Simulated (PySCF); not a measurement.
Choosing a molecule for a target property.

All species are isolated and taken at one optimised geometry, non-relativistic unless stated; the electronic structure was computed with PySCF and density fitting.

Dipoles, sizes and rotational constants follow the conformer. The torsions of the flexible species, by atom-mapped SMILES:
- `[CH3:1]/[C:2]([SiH3:3])=[P:4]\[CH2:5][CH2:6][C:7]([F:8])([F:9])[F:10]`: C2–P4–C5–C6 -179°, P4–C5–C6–C7 180°, C5–C6–C7–F8 60°
- `[CH3:1][CH2:2][Si@H:3]([F:4])[C:5]1=[CH:6][CH2:7][O:8][C:9]1=[O:10]`: C1–C2–Si3–F4 -61°, C2–Si3–C5–C6 119°
- `[CH2:1]=[C:2]([CH2:3][CH3:4])[C:5](=[O:6])[N:7]([CH3:8])[CH2:9][CH3:10]`: C1–C2–C3–C4 -114°, C1–C2–C5–O6 -112°, C2–C5–N7–C8 5°, C5–N7–C9–C10 -94°
- `[CH2:1]=[CH:2][C@@H:3]1[CH:4]=[CH:5][CH2:6][CH:7]=[C:8]1[CH3:9]`: C1–C2–C3–C4 -121°

**Question.** Wanted: dipole moment above 3.4 D (PBE0/pcSseg-1) and smallest rotational constant above 0.4 GHz (GFN2-xTB), at GFN2-xTB geometries. Which candidate meets both?
A. `CC[Si@H](F)C1=CCOC1=O`
B. `C=C(CC)C(=O)N(C)CC`
C. `C=C[C@@H]1C=CCC=C1C`
D. `C(F)(F)(CC/P=C(/[SiH3])C)F`

**Answer.** B. Computed values:
```
                   species  dipole moment  smallest rotational constant
       C=C[C@@H]1C=CCC=C1C         0.25 D                     1.049 GHz
C(F)(F)(CC/P=C(/[SiH3])C)F         1.77 D                     0.306 GHz
     CC[Si@H](F)C1=CCOC1=O         3.26 D                     0.570 GHz
        C=C(CC)C(=O)N(C)CC         3.62 D                     0.853 GHz
```

Run times: 4 timed runs behind this (PBE0/pcSseg-1 NMR shielding; inputs of 19 to 25 atoms) took 56 s to 1.7 min of wall time each, on one thread of Arm Neoverse N1 or Arm Neoverse V1 (where recorded). Some hosts were shared, so the times are rough.
